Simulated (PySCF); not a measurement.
The numbers are results of PBE-D3(BJ)/def2-TZVP // B3LYP-D3(BJ)/def2-TZVP in PySCF, not measurements. Isolated molecules, 0 K electronic values unless said otherwise. One relaxed conformer stands for a flexible species; it need not be the lowest. Excitations are Tamm–Dancoff values on a coarser integration grid. The basis has no diffuse functions, so Rydberg states are missing or too high.

Reference species (SMILES): `BOC=O` (B–O–C–O torsion 29°) (neutral, multiplicity 1).

The T1 excitation (TDA) is 4.29 eV and the S1 oscillator strength comes out as 0.001. The S1 excitation (TDA) is 4.64 eV and the HOMO–LUMO gap is 4.51 eV.

Changed species: `COB=O`.

Question: Predict the effect on the T1 excitation (TDA), S1 oscillator strength, S1 excitation (TDA) and HOMO–LUMO gap.

Answer: the T1 excitation (TDA) goes up by 2.12 eV, to 6.41 eV; the S1 oscillator strength goes up by 0.018, to 0.019; the S1 excitation (TDA) rises by 2.05 eV, to 6.69 eV; the HOMO–LUMO gap rises by 2.07 eV, to 6.58 eV.
